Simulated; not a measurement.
Reactions of CH$_{4}$F$_{2}$OSi (`FC(F)O[SiH3]`).

Gas-phase electronic energies from the program, PBE0-D4/def2-TZVP geometries. CBS: MP2 limit from def2 TZ/QZ plus the TZ coupled-cluster correction, frozen cores. This one scheme is used for every species. DFT in def2-TZVPP. def2 core potentials past Kr. For Ga, Ge, Sb outer-core shells are correlated without core-valence functions, which leaves a few kJ/mol of doubt a bond. Scalar relativity is left out up to krypton. One conformer a species, not always the lowest.

```csv
reaction,ωB97X-V (kJ/mol),CCSD(T)/CBS(def2) (kJ/mol)
`FC(F)O[SiH3]` + `[BH2][SbH][CH3]` → `[BH2][SbH][SiH3]` + `COC(F)F`,99,105
`FC(F)O[SiH3]` + `CC(O)F` → `CC(F)OC(F)F` + `O[SiH3]`,5,4
`FC(F)O[SiH3]` + `C[SiH2]N(C)C` → `C[SiH2]N(C)[SiH3]` + `COC(F)F`,50,50
`FC(F)O[SiH3]` + `C[O][Ga]([OH])[OH]` → `[OH][Ga]([OH])[O][SiH3]` + `COC(F)F`,-28,-29
`FC(F)O[SiH3]` + `BC([SiH3])OC` → `C[SiH2]OC(F)F` + `BC(O)[SiH3]`,-86,-91
`FC(F)O[SiH3]` + `OCS` → `OCS[SiH3]` + `OC(F)F`,20,19
`FC(F)O[SiH3]` + H₂O → `OC(F)F` + `O[SiH3]`,-5,-2
`FC(F)O[SiH3]` + `CC(N)S` → `CC(S)N[SiH3]` + `OC(F)F`,26,25
`FC(F)O[SiH3]` + `C#[C][GeH3]` → `[SiH3]C#[C][GeH3]` + `OC(F)F`,44,43
`FC(F)O[SiH3]` + SiH₄ → `FC([SiH3])O[SiH3]` + H–F,23,6
```

Largest T1 diagnostic: 0.015, for `[BH2][SbH][SiH3]`.

Wall-clock times of runs on species here: PBE0-D4/def2-TZVP vibrational analysis (18 runs), 0.8 s to 3.9 min each. They ran on 2 to 4 threads of various AMD EPYC, Arm Neoverse and Intel Xeon processors (where recorded), plus one NVIDIA H100 GPU for 3 of the runs. Some shared hosts and GPUs; development build.
